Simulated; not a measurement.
No I, configuration [Rn] 5f14 7s2. Calculated with a radial shooting solver on a logarithmic mesh with Libxc functionals: scalar-relativistic Kohn-Sham, r2SCAN, spin-unpolarised, spherical densities, finite nucleus; meta-GGA in the generalised Kohn-Sham scheme; Fermi nuclear charge, rms radius 5.9 fm (estimated from 0.836 A^(1/3) + 0.57 fm).

Normalised radial functions P(r) = r R(r), r in bohr:

```
   r/bohr * 6p, o 7p (the largest magnitude, 0.924, reaches the edge; | marks zero, & curves that meet)
 0.000689                             &
0.0009565                             &
 0.001338                             &
 0.001873                             &
   0.0026                             &
 0.003638                             o*
 0.005091                             o*
 0.007068                             o *
  0.00989                             |o *
  0.01384                             |o  *
  0.01937                             |o   *
  0.02688                             |o   *
  0.03762                             |o  *
  0.05264                             &
  0.07308                        *   o|
   0.1023                      *    o |
   0.1431                            *o
   0.1986                             | o     *
    0.278                             | o    *
    0.389                      *    o |
     0.54               *          o  |
   0.7556                             |o*
    1.057                             |    o                *
    1.468                             |   o                      *
    2.054                            o|                 *
    2.874                     o       |      *
     3.99                o            | *
    5.583                o            *
    7.813                     o       *
    10.85                          o  *
    15.18                            o*
```

6p: eigenvalue -26.581 eV, 4 radial nodes at r = 0.0517, 0.147, 0.332, 0.736 bohr, <r> = 1.56 bohr, 90 % of the charge inside 2.28 bohr. 7p (empty): eigenvalue -0.511 eV, 5 radial nodes at r = 0.0517, 0.146, 0.331, 0.724, 1.94 bohr, <r> = 5.51 bohr, 90 % of the charge inside 8.14 bohr.

Timing: the run behind this took 0.26 s of wall time on one thread (processor not recorded).
